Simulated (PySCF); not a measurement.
Isomers of C7H8O2S, mass 156.025 u with the commonest isotopes. Level of theory: PBE0/pcSseg-1 in PySCF (dipole) on a GFN2-xTB geometry, gas phase. One conformer each, none proved a minimum here; rigid rotors.

Task: Order these by rotational constant B, largest first.
A. `[O:1]=[C:2]([OH:3])[CH2:4][CH2:5][c:6]1[cH:7][cH:8][cH:9][s:10]1` with O1–C2–O3–H 0°, O1–C2–C4–C5 32°, C2–C4–C5–C6 67°, C4–C5–C6–C7 -99°
B. `[cH:1]1[cH:2][s:3][c:4]([CH:5]2[O:6][CH2:7][CH2:8][O:9]2)[cH:10]1` with S3–C4–C5–O6 127°, C4–C5–O6–C7 -85°, C5–O6–C7–C8 -30°, O6–C7–C8–O9 13°, C7–C8–O9–C5 10°
C. `[CH:1]#[C:2][C:3]1=[CH:4][S:5](=[O:6])(=[O:7])[CH2:8][CH2:9][CH2:10]1` with C3–C4–S5–O6 100°, C4–S5–C8–C9 48°, S5–C8–C9–C10 -72°, C8–C9–C10–C3 57°
D. `[CH3:1][S:2](=[O:3])(=[O:4])[c:5]1[cH:6][cH:7][cH:8][cH:9][cH:10]1` with C1–S2–C5–C6 89°

Result: B (915.5 MHz), C (845.6 MHz), D (821.7 MHz), A (737.1 MHz).

Task: Order these by dipole moment, largest first.
A. `[CH:1]#[C:2][C:3]1=[CH:4][S:5](=[O:6])(=[O:7])[CH2:8][CH2:9][CH2:10]1` with C3–C4–S5–O6 100°, C4–S5–C8–C9 48°, S5–C8–C9–C10 -72°, C8–C9–C10–C3 57°
B. `[CH3:1][S:2](=[O:3])(=[O:4])[c:5]1[cH:6][cH:7][cH:8][cH:9][cH:10]1` with C1–S2–C5–C6 89°
C. `[cH:1]1[cH:2][s:3][c:4]([CH:5]2[O:6][CH2:7][CH2:8][O:9]2)[cH:10]1` with S3–C4–C5–O6 127°, C4–C5–O6–C7 -85°, C5–O6–C7–C8 -30°, O6–C7–C8–O9 13°, C7–C8–O9–C5 10°
D. `[O:1]=[C:2]([OH:3])[CH2:4][CH2:5][c:6]1[cH:7][cH:8][cH:9][s:10]1` with O1–C2–O3–H 0°, O1–C2–C4–C5 32°, C2–C4–C5–C6 67°, C4–C5–C6–C7 -99°

Result: A (5.43 D), B (5.16 D), C (1.66 D), D (1.10 D).

Task: Order these by out-of-plane moment Σ m c² = (Ia + Ib − Ic)/2, largest first.
A. `[CH:1]#[C:2][C:3]1=[CH:4][S:5](=[O:6])(=[O:7])[CH2:8][CH2:9][CH2:10]1` with C3–C4–S5–O6 100°, C4–S5–C8–C9 48°, S5–C8–C9–C10 -72°, C8–C9–C10–C3 57°
B. `[cH:1]1[cH:2][s:3][c:4]([CH:5]2[O:6][CH2:7][CH2:8][O:9]2)[cH:10]1` with S3–C4–C5–O6 127°, C4–C5–O6–C7 -85°, C5–O6–C7–C8 -30°, O6–C7–C8–O9 13°, C7–C8–O9–C5 10°
C. `[O:1]=[C:2]([OH:3])[CH2:4][CH2:5][c:6]1[cH:7][cH:8][cH:9][s:10]1` with O1–C2–O3–H 0°, O1–C2–C4–C5 32°, C2–C4–C5–C6 67°, C4–C5–C6–C7 -99°
D. `[CH3:1][S:2](=[O:3])(=[O:4])[c:5]1[cH:6][cH:7][cH:8][cH:9][cH:10]1` with C1–S2–C5–C6 89°

Result: C (92.21 u·Å²), D (60.41 u·Å²), A (55.23 u·Å²), B (50.20 u·Å²).

```
              SMILES  point group  Ia (u·Å²)  Ib (u·Å²)  Ic (u·Å²)      κ  μa (D)  μb (D)  μc (D)
    c1csc(C2OCCO2)c1           C1     200.47     552.00     652.09  -0.84    0.00    0.13    1.66
C#CC1=CS(=O)(=O)CCC1           C1     230.04     597.67     717.25  -0.81    4.09    3.38    1.13
  CS(=O)(=O)c1ccccc1           Cs     198.66     615.05     692.89  -0.90    3.66    0.01    3.64
     O=C(O)CCc1cccs1           C1     237.67     685.60     738.85  -0.93    0.41    0.64    0.79
```

Timing: 4 timed runs behind this (PBE0/pcSseg-1 NMR shielding; inputs of 18 atoms) needed 35 to 50 s of wall time each, on one thread of Arm Neoverse V1 (where recorded). Some hosts were shared with other jobs, which can slow a run.
